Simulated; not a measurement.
C3H4Si, SMILES `C#C[Si]C` (charge 0, multiplicity 3).

Cartesian coordinates (Å):
```xyz
8

C      2.5725    -0.0859    -0.7507
C      1.5022    -0.1607    -0.1754
Si     0.0071    -0.3109     0.7824
C     -1.6523     0.0853    -0.0407
H      3.5005    -0.0161    -1.2652
H     -1.6533     1.1202    -0.3862
H     -2.4655    -0.0494     0.6714
H     -1.8113    -0.5825    -0.8888
```
Charge 0, spin multiplicity 3.

Question: Give the CASSCF energy and the corrected energy for frozen-core SC-NEVPT2@CASSCF(2e,2o)/cc-pVTZ // B3LYP-D3(BJ)/def2-TZVP.

Answer: 
* **CASSCF energy**: -404.7928 Ha (equal to the ROHF energy: a triplet with two electrons in two orbitals is a single configuration, with each active orbital singly occupied)
* **corrected energy**: -405.3474 Ha
